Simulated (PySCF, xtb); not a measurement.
Ge(Cl)(Me)(OH)2 (CH5ClGeO2), SMILES [CH3][Ge]([OH])([OH])[Cl]. One conformer was computed; it need not be the lowest.

Harmonic wavenumbers (cm⁻¹) from GFN2-xTB run with xtb at its own minimum, in rising order: 83, 118, 146, 167, 185, 209, 224, 256, 351, 525, 563, 585, 753, 784, 798, 820, 1300, 1432, 1438, 3031, 3042, 3049, 3633, 3665.

### Question
What does PySCF with B3LYP-D3(BJ)/def2-SVP give at its own minimum? (Estimate from the structure and the level; the computed values follow.)

### Answer
63, 96, 164, 190, 197, 210, 235, 296, 401, 617, 711, 730, 803, 813, 890, 910, 1263, 1427, 1430, 3055, 3162, 3169, 3837, 3839. Paired by order, the mean absolute difference is 64 cm⁻¹ and the zero-point energies are 38.8 and 40.8 kcal/mol.
